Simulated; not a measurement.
Reactions of FH$_{5}$OSi$_{2}$, SMILES `F[SiH2]O[SiH3]`.

Gas-phase electronic energies from the program, PBE0-D4/def2-TZVP geometries. CBS: MP2 limit from def2 TZ/QZ plus the TZ coupled-cluster correction, frozen cores. This one scheme is used for every species. DFT in def2-TZVPP. For Ge outer-core shells are correlated without core-valence functions, which leaves a few kJ/mol of doubt a bond. Scalar relativity is left out up to krypton. One conformer a species, not always the lowest.

| reaction | ωB97M-V (kJ/mol) | B2PLYP (kJ/mol) | r2SCAN-D4 (kJ/mol) | CCSD/CBS(def2) (kJ/mol) | CCSD(T)/CBS(def2) (kJ/mol) |
| --- | --- | --- | --- | --- | --- |
| `F[SiH2]O[SiH3]` + `F[SiH](F)[NH][GeH3]` → `F[SiH2]N[SiH](F)F` + `[SiH3][O][GeH3]` | 27 | 28 | 27 | 31 | 30 |
| `F[SiH2]O[SiH3]` + `C=C(S)S` → `C=C(S)S[SiH2]F` + `O[SiH3]` | 65 | 73 | 64 | 71 | 66 |
| `F[SiH2]O[SiH3]` + `[NH2][Al]([OH])[F]` → `[NH2][Al]([F])[O][SiH3]` + `O[SiH2]F` | -11 | -11 | -11 | -9 | -9 |
| `F[SiH2]O[SiH3]` + `OB(O[SiH3])O[SiH3]` → `[SiH3]OB(O[SiH3])O[SiH3]` + `O[SiH2]F` | 0 | 1 | 1 | 1 | 0 |
| `F[SiH2]O[SiH3]` + `O[Si](O)(F)O[SiH3]` → `O[Si](F)(O[SiH3])O[SiH3]` + `O[SiH2]F` | -1 | 0 | -1 | -1 | -1 |
| `F[SiH2]O[SiH3]` + `N=CCCl` → `F[SiH](Cl)O[SiH3]` + `CC=N` | -178 | -176 | -181 | -178 | -176 |
| `F[SiH2]O[SiH3]` + `C#CO` → `C#CO[SiH2]F` + `O[SiH3]` | 26 | 25 | 25 | 26 | 25 |
| `F[SiH2]O[SiH3]` + SiH₄ → `F[SiH2][SiH3]` + `O[SiH3]` | 142 | 144 | 134 | 144 | 141 |
| `F[SiH2]O[SiH3]` + `[AlH2][SH]` → `F[SiH2][S][AlH2]` + `O[SiH3]` | 58 | 64 | 55 | 63 | 59 |
| `F[SiH2]O[SiH3]` + `C=CC` → `C=C(C)[SiH2]F` + `O[SiH3]` | 126 | 132 | 125 | 132 | 128 |

Largest T1 diagnostic: 0.013, for `C#CO`.

Wall times of runs on species here (5 to 16 atoms): PBE0-D4/def2-TZVPP single point (25 runs), 0.45 to 11 s each on 2 to 4 threads, plus one NVIDIA H100 GPU for 3 of the runs; PBE0-D4/def2-TZVP vibrational analysis (20 runs), 9 s to 4.3 min each on 2 to 4 threads, plus one NVIDIA H100 GPU for one of the runs. They ran on various AMD EPYC, Arm Neoverse and Intel Xeon processors (where recorded). Some hosts and some GPUs were shared, so the times are rough. The program was a development build.
